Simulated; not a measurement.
GaH2(NMe2) (C₂H₈GaN). Total charge 0; triplet. Geometry r2SCAN-D4/def2-SVP, that of the neutral singlet; atoms count from 1.

```xyz
12

Ga   -0.709    0.704    1.618
H    -0.679   -0.259    2.841
H    -1.240    2.164    1.541
N    -0.028    0.028    0.066
C     0.030    0.775   -1.171
C     0.508   -1.309   -0.057
H     1.072    0.880   -1.537
H    -0.385    1.785   -1.039
H    -0.544    0.274   -1.979
H     0.448   -1.845    0.903
H    -0.043   -1.903   -0.814
H     1.572   -1.296   -0.373
```

At PBE0-D4/def2-TZVP a singlet of charge 0 lies 3.75 eV below the triplet at the same geometry.

Q: Estimate the Mulliken populations from the PBE0/def2-TZVP orbitals of the program.

A: 
```tsv
atom	charge (e)	spin (α − β)
Ga1	-0.42	1.14
H2	-0.07	-0.06
H3	-0.07	-0.06
N4	0.17	0.88
C5	-0.33	-0.06
C6	-0.33	-0.06
H7	0.17	0.06
H8	0.19	0.00
H9	0.17	0.06
H10	0.19	0.00
H11	0.17	0.06
H12	0.17	0.06
```
Mulliken values depend strongly on the basis.

Q: Where does the spin sit?

A: Summed by element: Ga 1.14, H 0.10, N 0.88, C -0.12, of 2 unpaired in all. Largest on single atoms: Ga1 1.14, N4 0.88, H3 -0.06.

Q: And the Mayer bond orders between heavy atoms (over 0.3)?

A: Ga1–N4 0.66 (1.82 Å); N4–C5 0.99 (1.45 Å); N4–C6 0.99 (1.45 Å).
